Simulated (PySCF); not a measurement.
## Substituent effects on heavy-element NMR

GIAO PBE0/pcSseg-1 with x2c-TZVPall-2c (s decontracted) on the heavy atoms, X2C, PBE0-D3(BJ)/def2-SVP geometries, gas phase, PySCF. M is the heaviest atom of each compound, L the lightest kind of atom bonded to it; the spin change is spin–orbit less spin-free X2C; one conformer each, equivalent atoms averaged; a dash stands where the basis or a missing run makes a value unusable.

Known, with spin–orbit coupling:
| compound | M | σ(M), ppm | δ(M), ppm (reference) | L | σ(L), ppm | spin change at L, ppm | size of Vzz(M), au | ρ(M) less the first compound's, bohr⁻³ |
| --- | --- | --- | --- | --- | --- | --- | --- | --- |
| Sn(vinyl)Br3 | Sn | 3728 | -382 (SnMe4) | C | 31.9 | +0.6 | 2.34 | – |

Fill in the table for: Sn(vinyl)F3.

Answers


| compound | M | σ(M), ppm | δ(M), ppm (reference) | L | σ(L), ppm | spin change at L, ppm | size of Vzz(M), au | ρ(M) less the first compound's, bohr⁻³ |
| --- | --- | --- | --- | --- | --- | --- | --- | --- |
| Sn(vinyl)F3 | Sn | 3799 | -453 (SnMe4) | C | 46.8 | -3.9 | 2.33 | -6.0 |

Timing: 4 timed runs behind this (inputs of 9 atoms) needed 41 s to 13 min of wall time each, on one thread of Arm Neoverse V2 or Intel Xeon Platinum 8488C. The hosts were shared with other jobs, which can slow a run.
